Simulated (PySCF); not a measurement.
```xyz
4
charge 0 multiplicity 1, angstrom
Th   -0.1568    0.1743    0.0000
S    -0.0073   -2.2455    0.0000
F     0.9230    0.8818   -1.6536
F     0.9230    0.8818    1.6536
```

All numbers come from PBE/[Th Stuttgart RSC 1997 with ECP60, S def2-SVP, F def2-SVP], scalar-relativistic core potentials, density fitting, no spin–orbit coupling, PySCF.

This geometry of ThSF2 is a stationary point at this level.

Task: What is the point group?

Result: Cs.

Task: Is it a minimum?

Result: Yes: all harmonic wavenumbers are real.

Task: Give the atomic charges and bond orders.

Result: 
```json
{"atom": "Th1", "Mulliken": "0.82", "Löwdin": "-0.56", "polar tensor": "2.11", "Mayer order to Th1": "–"}
{"atom": "S2", "Mulliken": "-0.20", "Löwdin": "0.45", "polar tensor": "-0.76", "Mayer order to Th1": "2.57"}
{"atom": "F3,4", "Mulliken": "-0.31", "Löwdin": "0.05", "polar tensor": "-0.68", "Mayer order to Th1": "1.20"}
```

Task: Give the ideal-gas entropy at 298.15 K and 1 bar by parts.

Result: translation 180.1, rotation 115.5, vibration 48.3, spin 0.0; total 343.8 J/(mol K).

This need not be the most stable arrangement of these atoms. No spin–orbit coupling is included, which matters more the heavier the element.

Cost: the PySCF run behind this (4 atoms in its input) took 83 s (wall time) on 4 threads of Intel Xeon 6975P-C (Granite Rapids). The host was shared with other jobs.
